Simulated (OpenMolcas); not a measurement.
Cm4+: moving the ligands

Cm4+ with 6 ligands (fluoride) in trigonal prismatic coordination (D3h) at 2.16 Å, a polar angle of 53.5° against the regular 49.1°. A charge of +0.333 e stands 2.4 Å behind each ligand. Ligand basis ANO-RCC-VDZP.

- Program: OpenMolcas
- Method: CASSCF
- Basis: ANO-RCC-VDZP [8s7p5d3f1g]
- Scalar Hamiltonian: DKH2, point nucleus
- Active space: 6 electrons in 7 orbitals (5f)
- State averaging: 2S+1 = 7 even, 7 roots; 2S+1 = 5 even, 105 roots kept (CI in the orbitals of an earlier block, 87 in the spin-orbit step); 2S+1 = 3 even, 141 roots kept (CI in the orbitals of an earlier block, 76 in the spin-orbit step); 2S+1 = 1 even, 33 roots kept (CI in the orbitals of an earlier block, 0 in the spin-orbit step)
- Spin-orbit coupling: RASSI with atomic mean-field integrals over the reference wave functions

Runs around this geometry, states (labels of D3, the rotations of D3h). Energies in cm-1 above the lowest state or level, χT in cm3 K/mol.

| R (Å) | Ground state | First state of that spin | First gap with spin-orbit (degeneracies) | χT at 300 K |
| --- | --- | --- | --- | --- |
| 2.12 | 7E | 7A2 519.8 | 2398 (1, 2) | 0.202 |
| 2.16 | 7E | 7A2 526.4 | 2435 (1, 2) | 0.197 |
| 2.21 | 7E | 7A2 521.1 | 2472 (1, 2) | 0.192 |

High states are left out of the spin-orbit mixing, so the order of close 5f levels may be wrong. Without dynamic correlation the ligand-field splitting of an f shell can come out too small, at times by half. A group larger than the point group allows holds several states that coincide in this model. No measured value stands beside these numbers; the geometry was imposed, not optimised, and the real ion may take another.

Cost: 3 timed runs behind this (inputs of 7 atoms) needed 3.3 to 4.6 min of wall time each, on one thread of Arm Neoverse V1 or Arm Neoverse V2. Launch command: `OMP_NUM_THREADS=1 MOLCAS_MEM=2457 MOLCAS_PROJECT=a pymolcas a.inp > a.log`. The hosts were shared with other jobs, which can slow a run.
